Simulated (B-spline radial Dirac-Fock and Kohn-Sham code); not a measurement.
Calculated with a B-spline atomic structure program, using relaxed Dirac-Fock hole states (ΔSCF) with Breit and QED corrections and a finite nucleus. K edges are those of the screened (neutral excited atom) model, which lie within a few eV to tens of eV of tabulated edges.

An X-ray tube with a polonium target emits Kα1 at 79284.7 eV and Kβ1 at 89796.0 eV. K edges of lighter neighbours: Au 80718.2 eV, Hg 83099.6 eV, Tl 85525.6 eV, Pb 87999.0 eV, Bi 90521.1 eV.

**Question.** Which of these can serve as a Kβ filter, and which fluoresce under Kα1?

**Answer.** A Kβ filter needs its edge between the two lines: Au, Hg, Tl, Pb. Kα1 excites none of their K shells.

An X-ray tube with a iodine target emits Kα1 at 28609.9 eV and Kβ1 at 32290.4 eV. K edges of lighter neighbours: Cd 26712.8 eV, In 27940.8 eV, Sn 29199.7 eV, Sb 30489.9 eV, Te 31811.5 eV.

**Question.** Which of these can serve as a Kβ filter, and which fluoresce under Kα1?

**Answer.** A Kβ filter needs its edge between the two lines: Sn, Sb, Te. Kα1 lies above the K edges of Cd, In, which therefore fluoresce.

An X-ray tube with a promethium target emits Kα1 at 38722.8 eV and Kβ1 at 43822.4 eV. K edges of lighter neighbours: Ba 37443.2 eV, La 38929.4 eV, Ce 40443.8 eV, Pr 41985.3 eV, Nd 43566.5 eV.

**Question.** Which of these can serve as a Kβ filter, and which fluoresce under Kα1?

**Answer.** A Kβ filter needs its edge between the two lines: La, Ce, Pr, Nd. Kα1 lies above the K edges of Ba, which therefore fluoresce.

An X-ray tube with a niobium target emits Kα1 at 16613.8 eV and Kβ1 at 18619.7 eV. K edges of lighter neighbours: Kr 14322.4 eV, Rb 15200.7 eV, Sr 16108.9 eV, Zr 17998.0 eV.

**Question.** Which of these can serve as a Kβ filter, and which fluoresce under Kα1?

**Answer.** A Kβ filter needs its edge between the two lines: Zr. Kα1 lies above the K edges of Kr, Rb, Sr, which therefore fluoresce.
